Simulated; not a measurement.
Relative stability

The two ends of one reaction step of CH₆AlClN₂, closed shell (PBE0-D4/def2-TZVP).

A:

```xyz
11
angstrom
Al -0.5642 1.2821 0.5337
N -0.3788 -0.5251 -0.2618
C 0.8383 -1.2941 0.0451
N -0.5429 2.1513 -0.9055
H -0.3725 -0.1699 -1.2226
Cl -0.6245 0.9446 2.6202
H -1.2006 -1.1105 -0.1517
H 0.8987 -2.2077 -0.5484
H 1.7074 -0.6732 -0.1717
H 0.8453 -1.5470 1.1049
H -0.6063 3.1494 -1.0424
```

B:

```xyz
11
angstrom
Al -0.7402 0.8344 0.5220
N -0.1934 -0.8337 0.6400
C 0.7508 -1.5356 -0.2011
N -0.1753 1.9505 -0.7140
H 0.4887 1.7408 -1.4398
Cl -2.1353 1.5193 1.9331
H -0.5609 -1.4172 1.3756
H 0.3001 -2.3973 -0.7080
H 1.1285 -0.8706 -0.9821
H 1.6226 -1.8955 0.3585
H -0.4855 2.9051 -0.7842
```

Basis: def2-TZVPP; cores frozen in the correlated methods. B3LYP uses VWN-RPA correlation.

**Question.** Which structure is lower at CCSD(T), and by how much? (Judge from chemistry; the value comes from the calculation.)

**Answer.** Computed: B, by 205.8 kJ/mol (electronic energy, against the other). By their contacts, A is CH₆AlClN₂ ([CH3][NH2][Al]([NH])[Cl]) and B is CH₆AlClN₂ ([CH3][NH][Al]([NH2])[Cl]).

All methods give the same order:

```tsv
method	E(B) − E(A) (kJ/mol)
SPW92	-189.0
PBE-D4	-189.1
BLYP-D4	-191.1
r2SCAN-D4	-204.3
B97M-V	-209.4
PBE0-D4	-208.7
B3LYP-D4	-207.7
r2SCAN0-D4	-217.4
BHLYP-D4	-227.9
CAM-B3LYP-D4	-218.5
wB97X-V	-219.1
wB97M-V	-212.7
B2PLYP	-205.9
PBE-QIDH	-214.7
RPA on PBE	-197.8
HF	-251.8
MP2	-203.6
CCSD	-216.5
CCSD(T)	-205.8
```

T1 diagnostic: at most 0.015.

Labels in which every atom is bracketed show which atoms are joined, not bond orders.

For scale, one of the runs: CCSD(T)/def2-TZVPP, 261 basis functions, launched by `dft run in.yaml --threads 8 --pin off --events-out ev --progress --plain --max-ram 19148MiB`. The run took 51 s on 8 CPU threads of an Intel Xeon Platinum 8259CL (shared host), with 6 GiB of host memory at its peak.
